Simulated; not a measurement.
Cr II, 23 electrons, occupied as [Ar] 3d5.

Calculated with a radial shooting solver on a logarithmic mesh with Libxc functionals: Dirac Kohn-Sham, PBE, spin-unpolarised, spherical densities, finite nucleus; open shells are shared between the two j in proportion to 2j + 1; Fermi nuclear charge, rms radius 3.6452 fm.

Energy parts (eV):
total: -28579.760
kinetic: 28915.269
electron-nucleus: -68094.504
Hartree: 11919.707
exchange-correlation: -1320.233

Orbitals (lengths in bohr, moments of r in powers of bohr; <r^-3> diverges for s and p1/2; r(90%) holds 90 % of the orbital's charge):
1s1/2: occ. 2; eigenvalue (eV) -5886.860; r(90%) 0.113; <r^4> 0.00007590
2s1/2: occ. 2; eigenvalue (eV) -673.7537; r(90%) 0.455; <r^4> 0.01806
2p1/2: occ. 2; eigenvalue (eV) -573.1199; r(90%) 0.424; <r^4> 0.01379
2p3/2: occ. 4; eigenvalue (eV) -564.4694; r(90%) 0.428; <r^-3> 354.5; <r^4> 0.01431
3s1/2: occ. 2; eigenvalue (eV) -80.9680; r(90%) 1.36; <r^4> 1.455
3p1/2: occ. 2; eigenvalue (eV) -53.1414; r(90%) 1.49; <r^4> 2.135
3p3/2: occ. 4; eigenvalue (eV) -52.1302; r(90%) 1.50; <r^-3> 41.72; <r^4> 2.219
3d3/2: occ. 2; eigenvalue (eV) -9.9230; r(90%) 2.54; <r^-3> 2.957; <r^4> 21.64
3d5/2: occ. 3; eigenvalue (eV) -9.8429; r(90%) 2.55; <r^-3> 2.908; <r^4> 22.14

The highest occupied level is 3d5/2 at -9.843 eV. For comparison, the ionisation energy in NIST's Atomic Spectra Database is 16.486 eV (measured). In exact Kohn-Sham theory the highest level is minus the ionisation energy, but local and semilocal functionals leave it too shallow, through self-interaction and a potential that decays too fast; potentials with the right tail come closer.

Beside tabulated values, note that spin-unpolarised runs miss the spin-polarisation part of the exchange energy of open shells.

Time and hardware: the calculation behind this needed 0.08 s (wall time) on one thread (processor not recorded).
